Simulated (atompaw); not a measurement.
# Reading a pseudo-wave (Pu (Z = 94))

Columns: radius, all-electron u(r) and pseudo u(r) of the 6s shell (level -55.53 eV) of plutonium in the configuration [Xe] 4f14 5d10 5f6 6s2 6p6 6d0 7s1 7p0; LDA (PW92), scalar-relativistic, PAW (atompaw) scheme, atompaw 4.2.0.5.

| r (bohr) | all-electron | pseudo |
| --- | --- | --- |
| 0.115 | -0.2659 | 0.2261 |
| 0.231 | 0.3853 | 0.4443 |
| 0.346 | -0.0037 | 0.6418 |
| 0.462 | -0.5017 | 0.8144 |
| 0.577 | -0.5173 | 0.9535 |
| 0.692 | -0.1958 | 1.0576 |
| 0.808 | 0.2226 | 1.1261 |
| 0.923 | 0.5819 | 1.1595 |
| 1.038 | 0.8313 | 1.1614 |
| 1.154 | 0.9709 | 1.1360 |
| 1.269 | 1.0190 | 1.0890 |
| 1.385 | 1.0023 | 1.0245 |
| 1.500 | 0.9442 | 0.9482 |
| 1.615 | 0.8627 | 0.8627 |
| 1.731 | 0.7698 | 0.7698 |
| 1.846 | 0.6758 | 0.6758 |
| 1.962 | 0.5846 | 0.5846 |
| 2.077 | 0.5010 | 0.5010 |
| 2.192 | 0.4257 | 0.4257 |
| 2.308 | 0.3586 | 0.3586 |
| 2.423 | 0.3007 | 0.3007 |
| 2.538 | 0.2510 | 0.2510 |
| 2.654 | 0.2082 | 0.2082 |
| 2.769 | 0.1725 | 0.1725 |
| 2.885 | 0.1421 | 0.1421 |
| 3.000 | 0.1170 | 0.1170 |

Task: How many radial nodes do the two functions have?

Result: The all-electron 6s function has n − l − 1 = 5 (the table is too coarse to show those close to the nucleus); the pseudo-wave has 0, since the states of the same l below it are removed with the core.

Task: At about which radius was the pseudo-wave matched?

Result: 1.65 bohr, where the columns begin to agree (steps of 0.12 bohr).

Task: Is the pseudo-wave norm-conserving?

Result: No, it belongs to a PAW set: the norm inside the radius is not constrained, and the difference is carried by the augmentation charge.

The atompaw run behind this took 27 s on one thread (processor not recorded).
